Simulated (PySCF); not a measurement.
Ga(Me)2(NH2) (C2H8GaN), SMILES [CH3][Ga]([CH3])[NH2]. Heavy atoms are numbered as in [Ga:1]([CH3:2])([CH3:6])[NH2:10]. Hydrogens are named by the atom that carries them.

Geometry optimised at TPSSh-D3(BJ)/def2-SVP. The isomer is the one that the SMILES or the coordinates give; other isomers of the formula were not compared. Other conformers were not sampled.

Computed with PBE/def2-TZVP run with PySCF.

ESP charges are fitted to the potential on shells at 1.4 to 2.0 van der Waals radii. Atomic charges (e), one atom of each kind:

```
atom       ESP fit    IAO  meta-Löwdin  Mulliken  Löwdin
---------  -------  -----  -----------  --------  ------
Ga1           1.08   0.80         0.58      0.40    0.21
C2 (CH3)     -0.93    ___        -0.58     -0.53   -0.50
H on C2       0.19    ___         0.13      0.14    0.13
N10 (NH2)    -1.31  -0.77        -0.64     -0.58   -0.29
H on N10      0.44    ___         0.22      0.22    0.15
```

Complete the blanks. (The exact figures need the calculation; the answer reports its results.)


- C2 (CH3), IAO: -0.74
- H on C2, IAO: 0.16
- H on N10, IAO: 0.26
